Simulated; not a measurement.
The structure below was handed to an optimiser as a first guess. [TiCl3(OH)]+ (intended: bonds Ti1–Cl2, Ti1–Cl3, Ti1–Cl4, Ti1–O5, O5–H6), every atom displaced at random, sigma 0.10 A.

```xyz
6

Ti     0.2255    -0.1314    -0.0151
Cl     1.9473     1.1382    -0.7085
Cl     0.8809    -0.7852     1.9895
Cl     0.2146    -1.7520    -1.3847
O     -1.2797     0.5971     0.0415
H     -1.9885     0.9333     0.0774
```
Charge +1, spin multiplicity 2.

Level of theory: B3LYP (VWN5)/def2-TZVP, unrestricted.

After 14 energy evaluations the energy has fallen by 36.0 kcal/mol and the intended bonds are there. The end point (Cs): minimum.

Final geometry:
```xyz
6

Ti     0.1628    -0.2186    -0.1118
Cl     2.0361     1.0672    -0.2789
Cl     1.2669    -0.5909     1.8460
Cl     0.0617    -1.8837    -1.4472
O     -1.3064     0.6598     0.0420
H     -2.2211     0.9662    -0.0499
```

At the end point <S²> = 0.76. The multiplicity was held at 2; other spin states were not compared, and one may lie lower. Bonds are judged by distance (1.2 times the sum of covalent radii, 1.32 for bridging hydrogen, 1.5 where pieces are held stiffly; atoms across a flat four-ring of two O, N, S or halogen bridges, and doubly bridged s-block atoms, are not joined).
